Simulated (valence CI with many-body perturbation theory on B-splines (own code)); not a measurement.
# E1 line list for Fl99+

Method: relativistic CI+MBPT: five valence electrons over a frozen Dirac-Fock core [Ne], a basis of 9 s, 9 p, 8 d, 6 f, 3 g, 1 h functions for each j, with the one-electron correlation potential Σ1, the two-electron term Σ2, the three-electron term Σ3, Breit, model QED; selected CI, second order for the rest (own B-spline code, finite nucleus).

No measured spectrum was set against this ion. As an estimate, large intervals hold to a few tenths of a per cent, small ones and those within an open d or f shell to about a per cent. Among the levels kept, up to 630 cm⁻¹ of a level comes from second order outside the variational space, and about a tenth of that is noise between levels of different J, which matters for small intervals. The start configuration was taken from a lighter ion of the sequence.

Lines 151 to 200 of 223 in falling wavelength, among levels below 359.64 Ry, chosen from the strongest by gf and those to the six lowest levels. Wavelengths and rates use the calculated energies. Electric multipoles are in the length gauge, E1 and E2 with the static RPA response of the core. Weak lines are less certain than strong ones. Lines between different terms over intervals too small for the method are left out, as are lines whose strength nearly cancels. The highest levels of a list are the least certain.

Levels are named by their leading jj configuration (3d3/2^4 stands for four electrons in 3d with j = 3/2), which in mixed levels can hold well under half, so a name can repeat and another be missing. Letters in brackets count levels of one name in rising energy.

| λ vac (nm) | Upper | Lower | A (s⁻¹) | S (a.u.) |
| --- | --- | --- | --- | --- |
| 1.178 | (3s^2 3p1/2 3d3/2 3d5/2) J=3/2 [a] | (3s^2 3p1/2 3p3/2 3d3/2) J=3/2 [a] | 4.19e+11 | 1.35e-03 |
| 1.164 | (3s^2 3p1/2 3p3/2 3d5/2) J=3/2 [b] | (3s^2 3p1/2 3p3/2^2) J=3/2 | 3.96e+09 | 1.23e-05 |
| 1.161 | (3s^2 3p1/2 3p3/2 3d5/2) J=1/2 | (3s^2 3p1/2 3p3/2^2) J=3/2 | 4.47e+11 | 6.91e-04 |
| 1.160 | (3s^2 3p1/2 3d3/2 3d5/2) J=5/2 [a] | (3s 3p1/2^2 3p3/2^2) J=5/2 | 1.37e+11 | 6.34e-04 |
| 1.156 | (3s^2 3p1/2 3d3/2 3d5/2) J=7/2 [a] | (3s 3p1/2^2 3p3/2^2) J=5/2 | 9.08e+10 | 5.53e-04 |
| 1.149 | (3s 3p1/2^2 3p3/2 3d5/2) J=3/2 [b] | (3s 3p1/2^2 3p3/2^2) J=5/2 | 1.80e+11 | 5.40e-04 |
| 1.113 | (3s 3p1/2^2 3d3/2^2) J=3/2 | (3s^2 3p1/2 3p3/2^2) J=1/2 | 1.21e+08 | 3.30e-07 |
| 1.085 | (3s 3p1/2^2 3d3/2^2) J=3/2 | (3s^2 3p1/2 3p3/2^2) J=5/2 | 8.10e+07 | 2.04e-07 |
| 1.070 | (3s 3p1/2^2 3d3/2^2) J=3/2 | (3s^2 3p1/2 3p3/2^2) J=3/2 | 7.30e+06 | 1.77e-08 |
| 1.067 | (3s 3p1/2^2 3d3/2^2) J=5/2 | (3s^2 3p1/2 3p3/2^2) J=5/2 | 6.34e+07 | 2.28e-07 |
| 1.057 | (3s 3p1/2^2 3d3/2^2) J=1/2 | (3s^2 3p1/2 3p3/2^2) J=1/2 | 3.46e+07 | 4.04e-08 |
| 1.053 | (3s 3p1/2^2 3d3/2^2) J=5/2 | (3s^2 3p1/2 3p3/2^2) J=3/2 | 4.29e+08 | 1.48e-06 |
| 1.018 | (3s 3p1/2^2 3d3/2^2) J=1/2 | (3s^2 3p1/2 3p3/2^2) J=3/2 | 8.34e+07 | 8.70e-08 |
| 0.5476 | (3s^2 3p1/2 3p3/2^2) J=3/2 | (3s^2 3p1/2^2 3d5/2) J=5/2 | 2.91e+07 | 9.44e-09 |
| 0.5438 | (3s^2 3p1/2 3p3/2^2) J=5/2 | (3s^2 3p1/2^2 3d5/2) J=5/2 | 3.73e+09 | 1.78e-06 |
| 0.4308 | (3s^2 3p1/2 3p3/2^2) J=3/2 | (3s^2 3p1/2^2 3d3/2) J=3/2 | 1.87e+08 | 2.95e-08 |
| 0.4285 | (3s^2 3p1/2 3p3/2^2) J=5/2 | (3s^2 3p1/2^2 3d3/2) J=3/2 | 9.54e+10 | 2.22e-05 |
| 0.4242 | (3s^2 3p1/2 3p3/2^2) J=1/2 | (3s^2 3p1/2^2 3d3/2) J=3/2 | 1.18e+10 | 8.92e-07 |
| 0.4125 | (3s 3p1/2^2 3p3/2 3d3/2) J=5/2 [a] | (3s^2 3p1/2^2 3d5/2) J=5/2 | 1.53e+09 | 3.17e-07 |
| 0.4122 | (3s 3p1/2^2 3p3/2 3d3/2) J=3/2 [a] | (3s^2 3p1/2^2 3d5/2) J=5/2 | 2.21e+09 | 3.06e-07 |
| 0.4098 | (3s 3p1/2^2 3p3/2 3d3/2) J=7/2 | (3s^2 3p1/2^2 3d5/2) J=5/2 | 2.85e+11 | 7.76e-05 |
| 0.4063 | (3s 3p1/2^2 3p3/2 3d3/2) J=3/2 [b] | (3s^2 3p1/2^2 3d5/2) J=5/2 | 3.19e+10 | 4.23e-06 |
| 0.4058 | (3s^2 3p1/2 3d3/2^2) J=5/2 | (3s^2 3p1/2^2 3d5/2) J=5/2 | 3.32e+10 | 6.57e-06 |
| 0.3996 | (3s 3p1/2^2 3p3/2 3d3/2) J=5/2 [b] | (3s^2 3p1/2^2 3d5/2) J=5/2 | 1.28e+10 | 2.43e-06 |
| 0.3888 | (3s^2 3p1/2 3d3/2^2) J=3/2 | (3s^2 3p1/2^2 3d5/2) J=5/2 | 2.82e+10 | 3.28e-06 |
| 0.3426 | (3s 3p1/2^2 3p3/2 3d3/2) J=5/2 [a] | (3s^2 3p1/2^2 3d3/2) J=3/2 | 7.15e+11 | 8.51e-05 |
| 0.3423 | (3s 3p1/2^2 3p3/2 3d3/2) J=3/2 [a] | (3s^2 3p1/2^2 3d3/2) J=3/2 | 5.11e+12 | 4.05e-04 |
| 0.3422 | (3s 3p1/2^2 3p3/2 3d5/2) J=5/2 | (3s^2 3p1/2^2 3d5/2) J=5/2 | 1.74e+13 | 2.07e-03 |
| 0.3419 | (3s 3p1/2^2 3p3/2^2) J=5/2 | (3s^2 3p1/2^2 3p3/2) J=3/2 | 2.38e+13 | 2.82e-03 |
| 0.3417 | (3s 3p1/2^2 3p3/2 3d3/2) J=1/2 [a] | (3s^2 3p1/2^2 3d3/2) J=3/2 | 7.98e+11 | 3.14e-05 |
| 0.3410 | (3s 3p1/2^2 3p3/2 3d5/2) J=7/2 [a] | (3s^2 3p1/2^2 3d5/2) J=5/2 | 1.97e+12 | 3.08e-04 |
| 0.3401 | (3s 3p1/2^2 3p3/2 3d5/2) J=3/2 [a] | (3s^2 3p1/2^2 3d5/2) J=5/2 | 1.24e+13 | 9.66e-04 |
| 0.3391 | (3s 3p1/2^2 3p3/2 3d5/2) J=7/2 [b] | (3s^2 3p1/2^2 3d5/2) J=5/2 | 6.40e+13 | 9.85e-03 |
| 0.3384 | (3s^2 3p1/2 3p3/2 3d3/2) J=3/2 [a] | (3s^2 3p1/2^2 3p3/2) J=3/2 | 3.00e+13 | 2.29e-03 |
| 0.3383 | (3s 3p1/2^2 3p3/2 3d3/2) J=3/2 [b] | (3s^2 3p1/2^2 3d3/2) J=3/2 | 3.24e+13 | 2.47e-03 |
| 0.3379 | (3s^2 3p1/2 3d3/2^2) J=5/2 | (3s^2 3p1/2^2 3d3/2) J=3/2 | 2.45e+13 | 2.80e-03 |
| 0.3373 | (3s^2 3p1/2 3d3/2 3d5/2) J=5/2 [a] | (3s^2 3p1/2^2 3d5/2) J=5/2 | 5.37e+12 | 6.10e-04 |
| 0.3372 | (3s 3p1/2^2 3p3/2^2) J=1/2 | (3s^2 3p1/2^2 3p3/2) J=3/2 | 3.29e+13 | 1.25e-03 |
| 0.3371 | (3s^2 3p1/2 3p3/2 3d3/2) J=5/2 [a] | (3s^2 3p1/2^2 3p3/2) J=3/2 | 9.37e+10 | 1.06e-05 |
| 0.3370 | (3s^2 3p1/2 3d3/2 3d5/2) J=7/2 [a] | (3s^2 3p1/2^2 3d5/2) J=5/2 | 3.94e+12 | 5.96e-04 |
| 0.3364 | (3s 3p1/2^2 3p3/2 3d5/2) J=3/2 [b] | (3s^2 3p1/2^2 3d5/2) J=5/2 | 3.94e+13 | 2.96e-03 |
| 0.3362 | (3s 3p1/2^2 3p3/2 3d3/2) J=1/2 [b] | (3s^2 3p1/2^2 3d3/2) J=3/2 | 7.68e+13 | 2.88e-03 |
| 0.3362 | (3s^2 3p1/2 3p3/2 3d3/2) J=1/2 [a] | (3s^2 3p1/2^2 3p3/2) J=3/2 | 2.84e+12 | 1.07e-04 |
| 0.3360 | (3s^2 3p1/2 3p3/2 3d3/2) J=3/2 [b] | (3s^2 3p1/2^2 3p3/2) J=3/2 | 2.56e+13 | 1.92e-03 |
| 0.3359 | (3s^2 3p1/2 3d3/2 3d5/2) J=5/2 [b] | (3s^2 3p1/2^2 3d5/2) J=5/2 | 1.81e+13 | 2.03e-03 |
| 0.3354 | (3s^2 3p1/2 3d3/2 3d5/2) J=3/2 [a] | (3s^2 3p1/2^2 3d5/2) J=5/2 | 4.55e+12 | 3.39e-04 |
| 0.3336 | (3s 3p1/2^2 3p3/2 3d3/2) J=5/2 [b] | (3s^2 3p1/2^2 3d3/2) J=3/2 | 2.57e+14 | 2.82e-02 |
| 0.3298 | (3s^2 3p1/2 3p3/2 3d3/2) J=5/2 [b] | (3s^2 3p1/2^2 3p3/2) J=3/2 | 2.34e+14 | 2.48e-02 |
| 0.3281 | (3s^2 3p1/2 3d3/2 3d5/2) J=5/2 [c] | (3s^2 3p1/2^2 3d5/2) J=5/2 | 4.06e+14 | 4.24e-02 |
| 0.3279 | (3s^2 3p1/2 3d3/2 3d5/2) J=7/2 [b] | (3s^2 3p1/2^2 3d5/2) J=5/2 | 3.55e+14 | 4.93e-02 |

The calculation behind this took 2.7 min of wall time on one thread of Arm Neoverse V1. The host was shared with other jobs, which can slow a run.
